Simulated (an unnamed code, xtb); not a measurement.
# Relaxing a trial structure of CH2Cl2FIn

The starting geometry of this gas-phase singlet has its atoms placed at random.

```xyz
7

C     1.3260    0.9450    0.6823
Cl   -1.1625    0.4185    0.0956
Cl   -0.2137   -1.5879    1.2203
F     0.3770    1.5541    1.1889
In   -0.4517   -0.8892   -2.0641
H    -1.1761   -1.7484   -0.6730
H     0.4344    0.3449   -0.7238
```

Task: Guess where an optimisation with r2SCAN-D4/def2-SVP ends from this start.

Result: It ends as a structure given below by its coordinates. Distances that change by over a tenth: Cl2–Cl3 (2.49 → 3.37 Å), Cl2–In5 (2.62 → 3.07 Å), In5–H7 (2.03 → 2.35 Å). Contacts that open: In5–H6 (1.79 → 2.89 Å). Contacts that close: C1–H7 (1.77 → 1.17 Å), Cl2–H6 (2.30 → 1.32 Å), Cl3–In5 (3.37 → 2.65 Å).

The energy falls by 7.90 eV over 24 steps:

| step | E − E(last) (eV) |
| --- | --- |
| 1 | 7.897 |
| 4 | 3.363 |
| 6 | 1.217 |
| 9 | 0.411 |
| 11 | 0.256 |
| 14 | 0.206 |
| 16 | 0.195 |
| 19 | 0.037 |
| 21 | 0.015 |
| 24 | 0.000 |

Final geometry (Å):

```xyz
7

C     1.3051    0.3891    0.6138
Cl   -2.4354    0.0644   -0.2828
Cl    0.3630   -1.6615    0.4409
F     0.2886    1.0959    1.0917
In   -0.0525   -0.7757   -2.0243
H    -1.5587   -0.6098    0.4351
H     1.2232    0.5346   -0.5482
```

From the same start GFN2-xTB ends elsewhere, differing in C1–Cl3 (1.75 against 2.26 Å here), C1–H6 (1.10 against 3.04 Å here), Cl2–In5 (2.48 against 3.07 Å here), Cl2–H6 (2.47 against 1.32 Å here), Cl3–In5 (3.02 against 2.65 Å here).

From so rough a start the end depends on the optimiser's path, so another program may land elsewhere. No frequencies were run, so the end isn't proven a minimum. Atoms past krypton carry core potentials, without spin–orbit terms. Run with the unnamed code, 110 s on 1 thread of Intel(R) Xeon(R) Platinum 8488C (Sapphire Rapids) (shared host).
